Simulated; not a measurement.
A set of 12 reactions (redistribution), with CCSD(T)/CBS values in kJ/mol:

| reaction | ΔE |
| --- | --- |
| `OB(Br)Br` + `[BH2][AlH][SiH3]` → `BB(O)Br` + `[SiH3][AlH][Br]` | -122.1 |
| `[CH3][Al]([NH2])[AlH2]` + `BC(B)C` → `B[CH](B)[AlH2]` + `[CH3][Al]([CH3])[NH2]` | -130.1 |
| `O[SiH2]CBr` + `BC1[SiH2]S1` → `B[SiH2]CBr` + `OC1[SiH2]S1` | 250.8 |
| `C[O][In]([Cl])[Br]` + `[OH][Y]([Cl])[Cl]` → `C[O][In]([OH])[Br]` + `[Cl][Y]([Cl])[Cl]` | 41.0 |
| `C=C[SiH2]CN` + `NBS` → `C=C[SiH2]S` + `NBCN` | -3.4 |
| `[SiH3]N=C1CC1` + `BB[SiH2]C` → `C[SiH2]B[SiH3]` + `BN=C1CC1` | -56.0 |
| `O=[CH][GeH2][SeH]` + `[SiH3]BN[SiH3]` → `[SiH3]NB[SeH]` + `O=[CH][GeH2][SiH3]` | -46.4 |
| `[F][SnH]([SiH3])[Cl]` + `[SiH3]C[SiH2]Cl` → `[SiH3][SnH2][Cl]` + `F[SiH](Cl)C[SiH3]` | -84.2 |
| `N[SiH2]BF` + `SC1N[SiH2]1` → `FBC1N[SiH2]1` + `N[SiH2]S` | -170.6 |
| `[CH3][GeH2][C]#N` + `C[O][InH][CH3]` → `[CH3][GeH2][CH3]` + `C[O][InH][C]#N` | -15.8 |
| `N[SiH2][GaH2]` + `[SiH3][AsH2]` → `[GaH2][AsH2]` + `N[SiH2][SiH3]` | -22.3 |
| `C=C[SiH2]CN` + `F[CH2][InH2]` → `NC[SiH2]F` + `C=C[CH2][InH2]` | -238.8 |

Program: an electronic-structure code. Geometries: PBE0-D4/def2-TZVP. ΔE: electronic, gas phase. CCSD(T)/CBS adds triple-zeta CCSD(T) − MP2 to the extrapolated MP2 energy (def2 sets, frozen cores). This one scheme is used for every species. Functionals use def2-TZVPP. def2 core potentials past Kr. For As, Br, Ga, Ge, In, Se, Sn, Y outer-core shells are correlated without core-valence functions, which leaves a few kJ/mol of doubt a bond. Scalar relativity is left out up to krypton. Each species was taken in one conformer, which may not be the lowest. Close contacts that the SMILES don't draw, and that count in the energies: H···Al 2.01 Å in `B[CH](B)[AlH2]`.

Give the mean, mean absolute and largest difference (level minus CCSD(T)/CBS, kJ/mol) for: PBE-D4, r2SCAN-D4, ωB97X-V, B2PLYP, HF/def2-TZVPP, MP2/def2-TZVPP, SCS-MP2/def2-TZVPP, CCSD/def2-TZVPP, CCSD(T)/def2-TZVPP, MP2/def2-QZVPP, SCS-MP2/def2-QZVPP, HF/CBS(def2), MP2/CBS(def2), CCSD/CBS(def2). (An estimate is asked.)

Computed: 
```json
{"level": "PBE-D4", "mean": "1.9", "mean absolute": "8.8", "largest": "25.6"}
{"level": "r2SCAN-D4", "mean": "-1.4", "mean absolute": "4.3", "largest": "-14.8"}
{"level": "ωB97X-V", "mean": "3.0", "mean absolute": "5.3", "largest": "21.5"}
{"level": "B2PLYP", "mean": "1.1", "mean absolute": "2.6", "largest": "11.2"}
{"level": "HF/def2-TZVPP", "mean": "3.9", "mean absolute": "11.9", "largest": "42.9"}
{"level": "MP2/def2-TZVPP", "mean": "-1.1", "mean absolute": "5.3", "largest": "14.4"}
{"level": "SCS-MP2/def2-TZVPP", "mean": "1.5", "mean absolute": "2.3", "largest": "6.0"}
{"level": "CCSD/def2-TZVPP", "mean": "1.4", "mean absolute": "3.9", "largest": "11.4"}
{"level": "CCSD(T)/def2-TZVPP", "mean": "0.8", "mean absolute": "3.2", "largest": "8.8"}
{"level": "MP2/def2-QZVPP", "mean": "-1.5", "mean absolute": "5.8", "largest": "-17.3"}
{"level": "SCS-MP2/def2-QZVPP", "mean": "1.0", "mean absolute": "2.2", "largest": "8.3"}
{"level": "HF/CBS(def2)", "mean": "4.1", "mean absolute": "11.5", "largest": "41.4"}
{"level": "MP2/CBS(def2)", "mean": "-1.9", "mean absolute": "6.2", "largest": "-20.4"}
{"level": "CCSD/CBS(def2)", "mean": "0.6", "mean absolute": "1.7", "largest": "7.0"}
```

The largest T1 diagnostic in the set is 0.017, for `C[O][InH][C]#N` (customary mark 0.02).

CCSD(T)/CBS is a level of theory with its own doubt, and the functionals carry their triple-zeta basis error, so these figures describe this set and don't rank the functionals.

Wall times of runs on species here (4 to 14 atoms): PBE-D4/def2-TZVPP single point (47 runs), 0.85 to 6 s each on 2 to 4 threads; r2SCAN-D4/def2-TZVPP single point (47 runs), 1.7 to 12 s each on 2 to 4 threads; wB97X-V/def2-TZVPP single point (47 runs), 2.7 to 15 s each on 2 to 4 threads; CCSD(T)/def2-QZVPP single point (3 runs), 15 to 27 s each on one NVIDIA H100 GPU, with 2 threads; PBE0-D4/def2-TZVP relaxation (47 runs), 5.5 s to 3.4 min each on 2 to 4 threads, plus one NVIDIA H100 GPU for 2 of the runs; PBE0-D4/def2-TZVP vibrational analysis (35 runs), 34 s to 6.5 min each on 2 to 4 threads, plus one NVIDIA H100 GPU for one of the runs. They ran on various AMD EPYC, Arm Neoverse and Intel Xeon processors (where recorded). Some hosts and some GPUs were shared, so the times are rough. The program was a development build.
